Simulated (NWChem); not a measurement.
Molecule: C₂H₆F₂OSi; SMILES OC[C@@H](F)[SiH2]F

```xyz
12

O     -0.1215    -2.7429     0.3073
C     -0.7166    -1.5476    -0.0987
C      0.1340    -0.3525     0.2761
F      1.3845    -0.5289    -0.3277
Si    -0.5393     1.3412    -0.2484
F      0.3866     2.4930     0.4268
H      0.7767    -2.7366    -0.0457
H     -1.6958    -1.4707     0.4015
H     -0.9063    -1.5337    -1.1926
H      0.3005    -0.3669     1.3695
H     -1.9309     1.5112     0.2565
H     -0.4664     1.4865    -1.7267
```
Atoms are numbered in this order, from 1.

Results from NWChem. Pople sets run with spherical d functions. STO-3G and 3-21G are far too small for this property and stand as cheap habits. All runs use the structure optimised with PBE0/def2-SVP. Vertical excitations in the gas phase; the lowest state need not have the same character in each row.

```
level                       basis functions  lowest excitation, singlet (eV)  oscillator strength of that lowest state  lowest state with f > 0.02, singlet (eV)  oscillator strength of that bright state  orbital gap (eV)  relative time
--------------------------  ---------------  -------------------------------  ----------------------------------------  ----------------------------------------  ----------------------------------------  ----------------  -------------
Hartree-Fock/3-21G, CIS                  70                             9.58                                     0.008                                     10.63                                     0.063             15.90              1
Hartree-Fock/6-31G*, CIS                100                             9.28                                     0.006                                     10.32                                     0.028             15.65              4
Hartree-Fock/6-31+G*, CIS               124                             8.87                                     0.008                                      9.68                                     0.032             14.07              9
Hartree-Fock/def2-SVP, CIS              118                             9.38                                     0.007                                     10.22                                     0.041             15.96              4
```

The last column is a rough cost ratio, cheapest run = 1.
